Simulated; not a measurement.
Ni III, 26 electrons, occupied as [Ne] 3s2 3p5.5 3d8 4d0.5 (fractional occupations, a model configuration). Method: non-relativistic Kohn-Sham, LDA (Slater exchange, Perdew-Wang correlation), spin-polarised, spherical densities, point nucleus; open shells are filled with parallel spins first; computed with a radial shooting solver on a logarithmic mesh with Libxc functionals.

Unscreened Slater integrals over Kohn-Sham orbitals (eV). They are taken over the spin-up orbitals.

F0(4d,4d): 5.9015
F2(4d,4d): 3.1147
F4(4d,4d): 2.0707
F0(4d,3d): 7.8868
F2(4d,3d): 1.1343
F4(4d,3d): 0.47532
G0(4d,3d): 0.49064
G2(4d,3d): 0.46717
G4(4d,3d): 0.33164
F0(4d,3p): 7.9628
F2(4d,3p): 0.96449
G1(4d,3p): 0.48213
G3(4d,3p): 0.34605
F0(4d,3s): 7.9828
G2(4d,3s): 0.41475
F0(3d,3d): 27.580
F2(3d,3d): 12.732
F4(3d,3d): 7.9147
F0(3d,3p): 29.392
F2(3d,3p): 13.860
G1(3d,3p): 17.112
G3(3d,3p): 10.387
F0(3d,3s): 29.868
G2(3d,3s): 12.945
F0(3p,3p): 31.672
F2(3p,3p): 15.814
F0(3p,3s): 32.202
G1(3p,3s): 21.296
F0(3s,3s): 32.782

Derived for the open shells (J is the average intra-shell exchange parameter used in DFT+U). 3p: J = F2/5 = 3.163 eV. 3d: Racah B = F2/49 - 5 F4/441 = 0.1701 eV, C = 35 F4/441 = 0.6281 eV, C/B = 3.69, F4/F2 = 0.622, J = (F2 + F4)/14 = 1.475 eV. 4d: Racah B = F2/49 - 5 F4/441 = 0.04009 eV, C = 35 F4/441 = 0.1643 eV, C/B = 4.10, F4/F2 = 0.665, J = (F2 + F4)/14 = 0.3704 eV.

The calculation behind this needed 0.15 s of wall time on one thread (processor not recorded).
